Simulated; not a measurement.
Isolated molecules relaxed with PBE0-D4/def2-TZVP; ΔE leaves out vibrations. CCSD(T)/CBS adds triple-zeta CCSD(T) − MP2 to the extrapolated MP2 energy (def2 sets, frozen cores). One conformer a species, not always the lowest.

`F/C(Cl)=C\C(F)F` + `C=C(F)F` → `FC(F)=CC(F)F` + `C=C(F)Cl`  (formal exchange of groups at a C–C bond)

`F/C(Cl)=C\C(F)F`:

Z-matrix (Å, degrees):
```
C
C 1 1.484
F 1 1.360 2 109.8
F 1 1.360 2 109.8 3 116.9
H 1 1.092 2 113.8 3 -121.5
C 2 1.322 1 122.6 3 121.5
H 2 1.081 1 117.8 3 -58.5
Cl 6 1.701 2 125.0 1 -180.0
F 6 1.323 2 122.8 1 -0.0
```

`C=C(F)F`:

Cartesian coordinates in Å:
```
C -0.004 0.458 0.570
C 0.003 -0.365 -0.455
F 1.009 -0.536 -1.281
F -0.995 -1.142 -0.808
H -0.882 0.528 1.193
H 0.868 1.057 0.781
```

`FC(F)=CC(F)F`:

```xyz
9

F    -0.652   -1.485   -1.268
C    -0.885   -1.026   -0.063
F    -1.823   -1.730    0.512
C    -0.268   -0.003    0.497
C     0.789    0.763   -0.200
F     1.945    0.722    0.517
F     0.437    2.074   -0.287
H    -0.544    0.287    1.501
H     1.001    0.399   -1.208
```

`C=C(F)Cl`:

Z-matrix (Å, degrees):
```
C
C 1 1.318
H 1 1.081 2 119.5
H 1 1.079 2 120.5 3 -180.0
F 2 1.324 1 122.7 3 -0.0
Cl 2 1.709 1 125.5 3 -180.0
```

| species | CCSD(T)/def2-SVP energy (Eh) |
| --- | --- |
| `F/C(Cl)=C\C(F)F` | -873.20830 |
| `C=C(F)F` | -276.18905 |
| `FC(F)=CC(F)F` | -513.25435 |
| `C=C(F)Cl` | -636.14223 |

Work out ΔE.

ΔE = (-513.25435) + (-636.14223) − (-873.20830) − (-276.18905) = 0.00077 Eh = +2.0 kJ/mol. CCSD(T)/CBS gives +0.5 kJ/mol.

What do rigid-rotor, harmonic-oscillator terms from PBE0-D4/def2-TZVP frequencies (298.15 K, 1 bar) make of the CCSD(T)/CBS value? (Best estimate.)

The calculation gave: ΔZPE = +0.3 kJ/mol, ΔH = +0.5 kJ/mol, ΔS = 5 J/(mol·K), ΔG = -1.0 kJ/mol.

Largest T1 diagnostic among the species: 0.012.

Leaving LDA and LC-ωPBE aside and taking each functional with its dispersion term where it has one, the values, not all of them listed here, spread over 1.1 kJ/mol, from r2SCAN0-D4 to BLYP-D4.

Wall times of runs on species here (6 to 9 atoms): CCSD(T)/def2-SVP single point (4 runs), 2.4 to 11 s each; PBE0-D4/def2-TZVP relaxation (4 runs), 19 to 32 s each; PBE0-D4/def2-TZVP vibrational analysis (4 runs), 73 s to 2.5 min each. They ran on 2 to 4 threads of Arm Neoverse V1 (where recorded). Some hosts were shared, and the program was a development build.
